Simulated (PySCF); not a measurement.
Functional benchmark on one molecule

Molecule: `Nc1cccnc1`, C5H6N2.

Structure with atom numbers: `[NH2:1][c:2]1[cH:3][cH:4][cH:5][n:6][cH:7]1`. Hydrogens are named by the atom that carries them.

Geometry PBE0-D3(BJ)/def2-SVP throughout; GIAO in PySCF 2.14.0 with density-fitted response routines, gas phase, one conformer, non-relativistic; equivalent atoms averaged; basis pcSseg-1.

Reference values (estimated from measurements, as parent shift plus tabulated substituent increments; solution, not stated per compound (mostly CDCl3 or CCl4); Pretsch, Buehlmann, Badertscher, Structure Determination of Organic Compounds, 4th ed. (2009)): δ(C7) = 137.9 ppm, δ(C2) = 145.1 ppm, δ(C3) = 121.5 ppm, δ(C4) = 124.5 ppm, δ(C5) = 139.0 ppm, δ(H(C7)) = 8.08 ppm, δ(H(C3)) = 6.97 ppm, δ(H(C4)) = 7.05 ppm. Computed shifts are taken against TMS, calculated as an isolated molecule at each level.

**Question.** How do the functionals HF, PBE, KT2, KT3, PBE0, mPW1PW91, B97-2, BHandHLYP, wB97X-D perform against the reference? Times are CPU seconds on shared hosts with different chips, so compare them loosely; the GGAs took longer than the global hybrids here, which isn't the general rule, and the cause wasn't traced.

**Answer.** 
```csv
functional,kind,C7,C2,C3,C4,C5,H(C7),H(C3),H(C4),mean abs. error C,mean abs. error H,core-s
HF,Hartree–Fock,142.6,149.7,126.5,130.8,146.4,8.32,7.08,7.16,5.6,0.15,5.7
PBE,GGA,136.9,143.0,118.7,125.8,141.0,8.00,6.52,6.76,1.8,0.27,23
KT2,GGA,128.8,136.6,111.3,118.2,132.9,7.81,6.43,6.59,8.0,0.42,22
KT3,GGA,127.5,134.4,110.4,116.9,131.6,7.78,6.39,6.59,9.4,0.45,22
PBE0,global hybrid,139.6,146.2,122.0,128.6,143.7,8.11,6.73,6.96,2.4,0.12,12
mPW1PW91,global hybrid,139.6,146.2,122.1,128.6,143.8,8.09,6.72,6.95,2.5,0.12,12
B97-2,global hybrid,136.6,143.1,119.3,125.6,140.7,8.03,6.66,6.89,1.7,0.17,12
BHandHLYP,global hybrid,142.2,150.3,125.2,131.2,146.4,8.12,6.82,6.99,5.5,0.08,13
wB97X-D,range-separated hybrid,140.6,148.3,123.3,130.0,145.1,8.12,6.79,7.01,3.9,0.09,18
```

For ¹³C the closest is B97-2 (1.7 ppm, with PBE practically level) and the furthest KT3 (9.4 ppm).

For ¹H the closest is BHandHLYP (0.08 ppm, with wB97X-D practically level) and the furthest KT3 (0.45 ppm). One molecule is a small sample, and vibrational and solvent effects are absent from the calculation.
